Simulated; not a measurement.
Md II, configuration [Xe] 4f14 5d10 5f13 6s1.5 6p6 7s1 7p0.5 (fractional occupations, a model configuration).

Calculated with a radial shooting solver on a logarithmic mesh with Libxc functionals: scalar-relativistic Kohn-Sham, B86b exchange with PBE correlation, spin-unpolarised, spherical densities, finite nucleus; Fermi nuclear charge, rms radius 5.89 fm (estimated from 0.836 A^(1/3) + 0.57 fm).

Energy parts (hartree):
part                       energy
total                 -35609.0264
kinetic                43751.1402
electron-nucleus      -91843.2653
Hartree                13045.6772
exchange-correlation    -562.5785

Orbitals (lengths in bohr, moments of r in powers of bohr; <r^-3> diverges for s and p1/2; r(max) is where P^2 peaks):
\begin{tabular}{lrrrrrr}
orbital & occ. & eigenvalue (hartree) & <1/r> & <r> & r(max) & <r^-3> \\ \hline
1s & 2 & -5373.895 & 146.7 & 0.01181 & 0.006776 & - \\
2s & 2 & -1043.026 & 34.66 & 0.04950 & 0.04154 & - \\
2p & 6 & -834.5348 & 27.27 & 0.04751 & 0.03659 & 71470 \\
3s & 2 & -271.1836 & 12.64 & 0.1281 & 0.1184 & - \\
3p & 6 & -214.5066 & 10.60 & 0.1346 & 0.1237 & 17990 \\
3d & 10 & -172.2433 & 9.713 & 0.1231 & 0.1016 & 1817 \\
4s & 2 & -72.90509 & 5.542 & 0.2748 & 0.2626 & - \\
4p & 6 & -54.46492 & 4.740 & 0.3002 & 0.2854 & 4968 \\
4d & 10 & -38.35712 & 4.273 & 0.3102 & 0.2879 & 465.6 \\
4f & 14 & -22.17254 & 3.933 & 0.2995 & 0.2458 & 107.7 \\
5s & 2 & -17.06560 & 2.571 & 0.5562 & 0.5332 & - \\
5p & 6 & -11.13766 & 2.176 & 0.6321 & 0.5982 & 1292 \\
5d & 10 & -5.60019 & 1.829 & 0.7293 & 0.6660 & 101.9 \\
5f & 13 & -0.58922 & 1.259 & 1.065 & 0.8031 & 12.44 \\
6s & 1.5 & -2.65667 & 1.086 & 1.225 & 1.117 & - \\
6p & 6 & -1.30115 & 0.8265 & 1.562 & 1.367 & 190.4 \\
6d & 0 & -0.29112 & 0.4615 & 2.776 & 2.087 & 5.157 \\
7s & 1 & -0.40530 & 0.3755 & 3.325 & 2.891 & - \\
7p & 0.5 & -0.22172 & 0.2645 & 4.655 & 4.070 & 16.38 \\
\end{tabular}

The highest occupied level is 7p at -6.033 eV. The configuration is held as typed, so some empty levels lie below it. The density falls to 0.001 e/bohr^3 at r = 4.67 bohr.

The run behind this took 0.22 s (wall time) on one thread (processor not recorded).
